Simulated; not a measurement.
# Nudged elastic band run: Ag$_{12}$H$_{2}$N

The input (input.yaml):

```yaml
crystal:
  lattice:
    - [5.784133, 0.0, 0.0]
    - [2.892067, 5.009207, 0.0]
    - [0.0, 0.0, 16.722725]
  atoms:
    - { symbol: Ag, position: [0.1666667, 0.1666667, 0.0597989] }
    - { symbol: Ag, position: [0.6666667, 0.1666667, 0.0597989] }
    - { symbol: Ag, position: [0.1666667, 0.6666667, 0.0597989] }
    - { symbol: Ag, position: [0.6666667, 0.6666667, 0.0597989] }
    - { symbol: Ag, position: [-0.16955886, 0.33912978, 0.21254269] }
    - { symbol: Ag, position: [0.33151687, 0.33700058, 0.2051745] }
    - { symbol: Ag, position: [-0.1625645, 0.8292009, 0.2042085] }
    - { symbol: Ag, position: [0.33336777, 0.82923696, 0.20420547] }
    - { symbol: Ag, position: [0.00355832, -0.00704366, 0.34489948] }
    - { symbol: Ag, position: [0.50764423, -0.01526755, 0.34147253] }
    - { symbol: Ag, position: [-0.00100515, 0.4894322, 0.35836675] }
    - { symbol: Ag, position: [0.5116654, 0.48937682, 0.35837819] }
    - { symbol: "N", position: [0.25100229, 0.49802749, 0.45691385] }
    - { symbol: H, position: [0.16880913, 0.66243353, 0.49295133] }
    - { symbol: H, position: [0.33277269, 0.33443202, 0.49328805] }
basis:
  ecutwfc: 420.0
kpoints:
  mp_grid: { grid: [3, 3, 1] }
hamiltonian:
  xc: pbe
scf:
  occupations: { method: gaussian, width: 0.15 }
  lower_state_search: "off"
  max_iter: 67
neb:
  images: 1
  f_tol: 0.05
  max_iterations: 50
  order_check: false
  constraints: [{ sites: [0, 1, 2, 3] }]
  final_atoms:
    - { symbol: Ag, position: [0.16666668, 0.16666665, 0.05979887] }
    - { symbol: Ag, position: [0.66666672, 0.16666665, 0.05979887] }
    - { symbol: Ag, position: [0.16666668, 0.6666666, 0.05979887] }
    - { symbol: Ag, position: [0.66666672, 0.6666666, 0.05979887] }
    - { symbol: Ag, position: [-0.16553556, 0.3315809, 0.21007773] }
    - { symbol: Ag, position: [0.33270763, 0.33506819, 0.2069995] }
    - { symbol: Ag, position: [-0.16423685, 0.83222895, 0.2108518] }
    - { symbol: Ag, position: [0.33241395, 0.83220542, 0.21089284] }
    - { symbol: Ag, position: [-0.01361162, 0.02826155, 0.41525] }
    - { symbol: Ag, position: [0.50259941, -0.00448138, 0.3488305] }
    - { symbol: Ag, position: [-0.00043457, 0.48762886, 0.35134177] }
    - { symbol: Ag, position: [0.51387122, 0.48744352, 0.35137146] }
    - { symbol: "N", position: [0.18838485, 0.62426652, 0.43403657] }
    - { symbol: H, position: [0.81522589, 0.3709417, 0.41990968] }
    - { symbol: H, position: [0.22762431, 0.54555592, 0.4904191] }
```

Launched with:

```bash
$ dft run input.yaml --threads 4 --pin off --max-ram 10240MiB --backend cpu --events-out ev --progress --plain --runs-dir out
```

Output, in part (warnings, iteration lines):

```
NEB end point (image 0): max|allowed force component| = 6.169e-3 eV/Å (the criterion of neb.relax_end_points is 1.000e-2)
NEB end point (image 2): max|allowed force component| = 1.329e-2 eV/Å (the criterion of neb.relax_end_points is 1.000e-2)
NEB iter   1: max|band force component| = 2.242e0 eV/Å  barrier→ = 2.3468 eV  barrier← = 0.6147 eV  Δτ_max = 0.2000 Å  (28 SCF iters)
NEB iter   2: max|band force component| = 2.829e0 eV/Å  barrier→ = 1.7320 eV  barrier← = 0.0000 eV  Δτ_max = 0.1043 Å  (9 SCF iters)
NEB iter   3: max|band force component| = 1.999e0 eV/Å  barrier→ = 1.7320 eV  barrier← = 0.0000 eV  Δτ_max = 0.2000 Å  (9 SCF iters)
NEB iter   4: max|band force component| = 1.421e1 eV/Å  barrier→ = 2.0921 eV  barrier← = 0.3601 eV  Δτ_max = 0.1022 Å  (10 SCF iters)
NEB iter   5: max|band force component| = 2.969e0 eV/Å  barrier→ = 1.7320 eV  barrier← = 0.0000 eV  Δτ_max = 0.1975 Å  (9 SCF iters)
NEB iter   6: max|band force component| = 1.158e0 eV/Å  barrier→ = 1.7320 eV  barrier← = 0.0000 eV  Δτ_max = 0.1336 Å  (10 SCF iters)
NEB iter   7: max|band force component| = 3.044e-1 eV/Å  barrier→ = 0.4142 eV  barrier← = -1.3179 eV  CI = image 1  Δτ_max = 0.2000 Å  (9 SCF iters)
NEB iter   8: max|band force component| = 9.112e-1 eV/Å  barrier→ = 0.5039 eV  barrier← = -1.2281 eV  CI = image 1  Δτ_max = 0.1955 Å  (9 SCF iters)
NEB iter   9: max|band force component| = 1.626e0 eV/Å  barrier→ = 0.8538 eV  barrier← = -0.8782 eV  CI = image 1  Δτ_max = 0.1945 Å  (9 SCF iters)
NEB iter  10: max|band force component| = 1.947e0 eV/Å  barrier→ = 0.9970 eV  barrier← = -0.7351 eV  CI = image 1  Δτ_max = 0.1938 Å  (9 SCF iters)
NEB iter  11: max|band force component| = 1.973e0 eV/Å  barrier→ = 1.0554 eV  barrier← = -0.6766 eV  CI = image 1  Δτ_max = 0.1962 Å  (9 SCF iters)
NEB iter  12: max|band force component| = 2.415e0 eV/Å  barrier→ = 1.3302 eV  barrier← = -0.4018 eV  CI = image 1  Δτ_max = 0.2000 Å  (8 SCF iters)
NEB iter  13: max|band force component| = 2.712e0 eV/Å  barrier→ = 1.1191 eV  barrier← = -0.6130 eV  CI = image 1  Δτ_max = 0.1941 Å  (9 SCF iters)
NEB iter  14: max|band force component| = 3.270e0 eV/Å  barrier→ = 1.3923 eV  barrier← = -0.3397 eV  CI = image 1  Δτ_max = 0.1932 Å  (9 SCF iters)
NEB iter  15: max|band force component| = 2.811e0 eV/Å  barrier→ = 1.4996 eV  barrier← = -0.2324 eV  CI = image 1  Δτ_max = 0.2000 Å  (8 SCF iters)
NEB iter  16: max|band force component| = 3.050e0 eV/Å  barrier→ = 1.7186 eV  barrier← = -0.0135 eV  CI = image 1  Δτ_max = 0.1999 Å  (9 SCF iters)
NEB iter  17: max|band force component| = 2.531e0 eV/Å  barrier→ = 2.1357 eV  barrier← = 0.4036 eV  CI = image 1  Δτ_max = 0.1983 Å  (9 SCF iters)
NEB iter  18: max|band force component| = 1.147e0 eV/Å  barrier→ = 2.4248 eV  barrier← = 0.6927 eV  CI = image 1  Δτ_max = 0.1665 Å  (9 SCF iters)
NEB iter  19: max|band force component| = 4.312e-1 eV/Å  barrier→ = 2.4256 eV  barrier← = 0.6935 eV  CI = image 1  Δτ_max = 0.0644 Å  (9 SCF iters)
NEB iter  20: max|band force component| = 2.142e-1 eV/Å  barrier→ = 2.3936 eV  barrier← = 0.6616 eV  CI = image 1  Δτ_max = 0.0931 Å  (8 SCF iters)
NEB iter  21: max|band force component| = 8.214e-2 eV/Å  barrier→ = 2.3760 eV  barrier← = 0.6439 eV  CI = image 1  Δτ_max = 0.1720 Å  (7 SCF iters)
NEB iter  22: max|band force component| = 5.361e-2 eV/Å  barrier→ = 2.3598 eV  barrier← = 0.6278 eV  CI = image 1  Δτ_max = 0.0822 Å  (9 SCF iters)
NEB iter  23: max|band force component| = 3.485e-2 eV/Å  barrier→ = 2.3562 eV  barrier← = 0.6242 eV  CI = image 1  Δτ_max = 0.0000 Å  (8 SCF iters)
```

The forces met the threshold. Neighbouring images differ by up to 2.4 eV, so the band resolves the path poorly. The order of the point at the top wasn't checked. So few images can step over the top or miss a turn of the path. Limits of this set-up: coarse k mesh, thin slab, slab without dipole correction, odd electron count without spin, a typed lattice constant that wasn't relaxed here.

Final band (atoms are numbered from 1 in the order of the input):

```json
{"image": "0", "path coordinate (Å)": "0.00", "energy (eV)": "0.00", "Ag5–Ag9 (Å)": "2.81", "Ag7–Ag9 (Å)": "2.88", "Ag8–Ag9 (Å)": "2.87"}
{"image": "1", "path coordinate (Å)": "2.80", "energy (eV)": "2.36", "Ag5–Ag9 (Å)": "3.63", "Ag7–Ag9 (Å)": "3.61", "Ag8–Ag9 (Å)": "3.93"}
{"image": "2", "path coordinate (Å)": "4.54", "energy (eV)": "1.73", "Ag5–Ag9 (Å)": "3.75", "Ag7–Ag9 (Å)": "3.84", "Ag8–Ag9 (Å)": "3.83"}
```

Run time: 3 min on 4 threads of Intel(R) Xeon(R) Platinum 8488C (Sapphire Rapids), on a shared host, peak memory 1.9 GiB.
